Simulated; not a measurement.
Consider the formal exchange of groups at a B–O bond: `BOCC` + `N[CH2][GaH][OH]` → `[BH2][GaH][OH]` + `CCOCN`.

Isolated molecules relaxed with PBE0-D4/def2-TZVP; ΔE leaves out vibrations. CBS: MP2 limit from def2 TZ/QZ plus the TZ coupled-cluster correction, frozen cores. DFT in def2-TZVPP. For Ga outer-core shells are correlated without core-valence functions, which leaves a few kJ/mol of doubt a bond. Scalar relativity is left out up to krypton. Each species was taken in one conformer, which may not be the lowest.

```
         level  ΔE (eV)
        r2SCAN     1.85
MP2/def2-QZVPP     1.96
```

**Question.** What does CCSD(T)/CBS give? (Estimate.)

**Answer.** The program gave: +1.87 eV. The listed levels differ from it by -0.02, 0.09 eV.

Largest T1 diagnostic among the species: 0.015.

In def2-TZVPP, CCSD(T) changes the Hartree–Fock value by +0.13 eV (the triples alone add +0.03 eV) and MP2 changes it by +0.23 eV. From PBE to PBE0 (25 % exact exchange), in def2-TZVPP and without D4, ΔE moves by −0.04 eV.

CCSD(T)/CBS has its own doubt, a few kJ/mol and more with outer-core shells, so smaller differences from it don't rank the levels.

Wall times of runs on species here (7 to 14 atoms): PBE0-D4/def2-TZVPP single point (4 runs), 1.7 to 3.2 s each; CCSD(T)/def2-TZVPP single point (4 runs), 32 s to 5 min each. They ran on 2 to 4 threads of Arm Neoverse V1 or Arm Neoverse V2. The hosts were shared with other jobs. The program was a development build.
